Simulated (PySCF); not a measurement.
The aim was a calculation of C$_{4}$H$_{9}$ (SMILES [CH2-]CCC), charge -1, singlet, at a GFN2-xTB geometry (in this run its highest filled SCF level lies above zero, so its values depend strongly on the basis, on diffuse functions most of all) with M06L/6-31G* (PySCF).

PySCF was given this input:
```python
from pyscf import gto, scf, dft

mol = gto.Mole()
mol.atom = '''
    C     0.829510    1.915796   -0.015732
    C     0.742410    0.401183   -0.007432
    C    -0.678388   -0.249852    0.006200
    C    -0.659896   -1.778116    0.013801
    H    -1.670383   -2.200601    0.023291
    H     0.231848    2.281219    0.875870
    H     0.218913    2.272219   -0.902196
    H    -0.130482   -2.145303    0.893931
    H    -0.143316   -2.154232   -0.870177
    H     1.262612   -0.001503   -0.894548
    H     1.275493    0.007459    0.876054
    H    -1.229672    0.098869   -0.874319
    H    -1.216828    0.107805    0.891071
'''
mol.basis = '6-31g*'
mol.charge = -1
mol.spin = 0
mol.verbose = 4
mol.build()

mf = dft.RKS(mol)
mf0 = mf
mf = mf0.density_fit(auxbasis='def2-universal-jkfit')
mf0.xc = 'm06l'
mf.kernel()
mf.analyze()
```

The log (banner, timings and long lists left out):

```
PySCF version 2.14.0

[INPUT] verbose = 4
[INPUT] num. atoms = 13
[INPUT] num. electrons = 34
[INPUT] charge = -1
[INPUT] spin (= nelec alpha-beta = 2S) = 0
[INPUT] symmetry False subgroup None
[INPUT] Mole.unit = angstrom
[INPUT] Symbol           X                Y                Z      unit          X                Y                Z       unit  Magmom
[...]
nuclear repulsion = 122.035741340089
number of shells = 42
number of NR pGTOs = 144
number of NR cGTOs = 74
basis = 6-31g*
ecp = {}

******** <class 'pyscf.df.df_jk.DFRKS'> ********
method = DFRKS
initial guess = minao
damping factor = 0
level_shift factor = 0
DIIS = <class 'pyscf.scf.diis.CDIIS'>
diis_start_cycle = 1
diis_space = 8
diis_damp = 0
SCF conv_tol = 1e-09
SCF conv_tol_grad = None
SCF max_cycles = 50
direct_scf = False
XC library pyscf.dft.libxc version 7.1.2
    S. Lehtola, C. Steigemann, M. J. T. Oliveira, and M. A. L. Marques,  SoftwareX 7, 1–5 (2018)
XC functionals = LDA,VWN
    P. A. M. Dirac,  Math. Proc. Cambridge Philos. Soc. 26, 376 (1930)
    F. Bloch,  Z. Phys. 57, 545 (1929)
    S. H. Vosko, L. Wilk, and M. Nusair,  Can. J. Phys. 58, 1200 (1980)
radial grids:
    Treutler-Ahlrichs [JCP 102, 346 (1995); DOI:10.1063/1.469408] (M4) radial grids

becke partition: Becke, JCP 88, 2547 (1988); DOI:10.1063/1.454033
pruning grids: <function nwchem_prune>
grids dens level: 3
symmetrized grids: False
atomic radii adjust function: <function treutler_atomic_radii_adjust>
small_rho_cutoff = 0
Set gradient conv threshold to 3.16228e-05
Initial guess from minao.
tot grids = 144744
init E= -156.113426020026
[...]
cycle= 1 E= -155.975120264403  delta_E= 0.138  |g|= 0.869  |ddm|= 3.01
[...]
cycle= 2 E= -154.344415755265  delta_E= 1.63  |g|= 1.82  |ddm|= 21.4
[...]
cycle= 3 E= -156.094047754561  delta_E= -1.75  |g|= 0.599  |ddm|= 21.4
[...]
cycle= 4 E= -156.194637880806  delta_E= -0.101  |g|= 0.17  |ddm|= 0.804
[...]
cycle= 5 E= -156.205632688111  delta_E= -0.011  |g|= 0.0742  |ddm|= 0.744
[...]
cycle= 6 E= -156.206858738518  delta_E= -0.00123  |g|= 0.0308  |ddm|=  0.2
[...]
cycle= 7 E= -156.20709994782  delta_E= -0.000241  |g|= 0.0042  |ddm|= 0.0694
[...]
cycle= 8 E= -156.207104054817  delta_E= -4.11e-06  |g|= 0.00171  |ddm|= 0.0127
[...]
cycle= 9 E= -156.207104797234  delta_E= -7.42e-07  |g|= 0.000558  |ddm|= 0.00462
[...]
cycle= 10 E= -156.207104874731  delta_E= -7.75e-08  |g|= 5.39e-05  |ddm|= 0.000716
[...]
cycle= 11 E= -156.207104875617  delta_E= -8.86e-10  |g|= 6.88e-06  |ddm|= 0.000182
[...]
Extra cycle  E= -156.207104875609  delta_E= 8.07e-12  |g|= 8.93e-06  |ddm|= 4.11e-05
converged SCF energy = -156.207104875609
**** SCF Summaries ****
Total Energy =                        -156.207104875609332
Nuclear Repulsion Energy =             122.035741340088705
One-electron Energy =                 -459.090845266425731
Two-electron Energy =                  180.847999050727736
Two-electron Coulomb Energy =          204.564812195091520
DFT Exchange-Correlation Energy =      -23.716813144363780
HOMO-LUMO gap [eV] =                     2.010704627072938
**** MO energy ****
[...]
 ** Mulliken pop on meta-lowdin orthogonal AOs  **
 ** Mulliken pop  **
 ** Mulliken atomic charges  **
charge of    0C =     -0.75132
charge of    1C =     -0.18160
charge of    2C =     -0.21569
charge of    3C =     -0.35497
charge of    4H =      0.07873
charge of    5H =     -0.00295
charge of    6H =     -0.00295
charge of    7H =      0.09036
charge of    8H =      0.09036
charge of    9H =      0.05056
charge of   10H =      0.05056
charge of   11H =      0.07445
charge of   12H =      0.07445

WARN: System has nonzero charge -1; the dipole moment is origin-dependent.
Location of origin: [0. 0. 0.]

Dipole moment(X, Y, Z, Debye): -3.49613, -6.59635,  0.05883
```

Task: Find the mistake and give the fix.

Result: xc was set on the first object after density_fit() had made a second one. The run ends without an error, but with the wrong result: -156.20710 Eh against -157.70889 Eh for the correct input (942.4 kcal/mol). Signs: functional in use LDA,VWN in place of m06l. Mend: set xc on the object that is run, ahead of density_fit() if that is used. The correct input below, which gave the energy quoted, leaves density fitting out.
```diff
 mf = dft.RKS(mol)
-mf0 = mf
-mf = mf0.density_fit(auxbasis='def2-universal-jkfit')
-mf0.xc = 'm06l'
+mf.xc = 'm06l'
 mf.kernel()
```
